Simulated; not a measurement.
Consider the redistribution: `C#C[SiH](N)[GaH2]` + `[CH3][Al]([CH3])[F]` → `C[SiH](N)[GaH2]` + `C#[C][Al]([CH3])[F]`.

Computed with an electronic-structure code on PBE0-D4/def2-TZVP structures; ΔE is electronic, products minus reactants. CCSD(T)/CBS is the MP2 limit (def2-TZVPP, def2-QZVPP) plus CCSD(T) − MP2 in def2-TZVPP, frozen cores. DFT in def2-TZVPP. For Ga outer-core shells are correlated without core-valence functions, which leaves a few kJ/mol of doubt a bond. Scalar relativity is left out up to krypton. One conformer a species, not always the lowest.

`C#C[SiH](N)[GaH2]`:

```xyz
11

C     2.023    0.466   -1.696
C     0.960    0.463   -1.119
Si   -0.619    0.330   -0.181
N    -0.771    1.399    1.158
Ga   -0.612   -1.961    0.564
H     2.956    0.481   -2.212
H    -1.693    0.679   -1.147
H    -0.852    2.392    1.000
H    -0.246    1.213    1.998
H    -0.041   -2.321    1.988
H    -1.103   -3.141   -0.352
```

`[CH3][Al]([CH3])[F]`:

```xyz
10

C     1.479    0.926    0.185
Al   -0.346    0.459   -0.290
C    -1.215   -1.250    0.023
F    -1.264    1.626   -1.030
H     1.746    1.935   -0.134
H     1.628    0.864    1.268
H     2.193    0.228   -0.264
H    -2.102   -1.127    0.653
H    -0.556   -1.974    0.508
H    -1.563   -1.688   -0.918
```

`C[SiH](N)[GaH2]`:

Z-matrix (Å, degrees):
```
C
Si 1 1.874
H 1 1.093 2 110.6
H 1 1.094 2 110.6 3 119.2
H 1 1.092 2 111.4 3 -120.7
N 2 1.731 1 108.5 3 -178.8
Ga 2 2.414 1 114.1 3 61.2
H 2 1.505 1 105.9 3 -56.1
H 6 1.009 2 119.8 1 57.2
H 6 1.007 2 119.2 1 -161.6
H 7 1.580 2 121.4 1 143.9
H 7 1.577 2 122.4 1 -37.3
```

`C#[C][Al]([CH3])[F]`:

Cartesian coordinates in Å:
```
C 1.797 0.652 2.051
C 1.277 0.244 1.038
Al 0.398 -0.370 -0.531
C -1.481 -0.128 -0.902
F 1.341 -1.161 -1.630
H 2.262 1.010 2.942
H -1.625 0.459 -1.815
H -1.974 -1.090 -1.067
H -1.996 0.384 -0.086
```

| level | ΔE (kcal/mol) |
| --- | --- |
| LDA (SPW92) | -1.8 |
| BLYP-D4 | -2.6 |
| r2SCAN0-D4 | -3.5 |
| ωB97X-V | -3.7 |
| r2SCAN | -3.2 |
| r2SCANh | -3.3 |
| MP2/CBS(def2) | -3.5 |
| CCSD/CBS(def2) | -4.2 |

(1) What does CCSD(T)/CBS give? (Best estimate.)

Largest T1 diagnostic among the species: 0.013.

Results:

(1) The calculation gave: -3.9 kcal/mol. The listed levels differ from it by 2.1, 1.3, 0.4, 0.2, 0.7, 0.6, 0.4, -0.3 kcal/mol.

Leaving LDA and LC-ωPBE aside and taking each functional with its dispersion term where it has one, the values, not all of them listed here, spread over 1.7 kcal/mol, from B97M-V to PBE-D4. In def2-TZVPP, CCSD(T) changes the Hartree–Fock value by +1.0 kcal/mol (the triples alone add +0.2 kcal/mol) and MP2 changes it by +1.4 kcal/mol. From BLYP to BHLYP (50 % exact exchange), in def2-TZVPP and without D4, ΔE moves by −1.2 kcal/mol.

CCSD(T)/CBS has its own doubt, a few kJ/mol and more with outer-core shells, so smaller differences from it don't rank the levels.

Wall-clock times of runs on species here (9 to 12 atoms): BLYP-D4/def2-TZVPP single point (4 runs), 2.1 to 2.6 s each on 2 to 4 threads; LC-wPBE/def2-TZVPP single point (2 runs), 2.9 to 3.4 s each on 4 threads; r2SCAN0-D4/def2-TZVPP single point (4 runs), 4.3 to 6.5 s each on 2 to 4 threads; B97M-V/def2-TZVPP single point (4 runs), 7.5 to 12 s each on 2 to 4 threads; PBE0-D4/def2-TZVP relaxation (4 runs), 20 to 68 s each on 2 to 4 threads; CCSD(T)/def2-TZVPP single point (4 runs), 55 s to 3.9 min each on 2 to 4 threads. They ran on Arm Neoverse V1 or Arm Neoverse V2 (where recorded). Some hosts were shared, and the program was a development build.
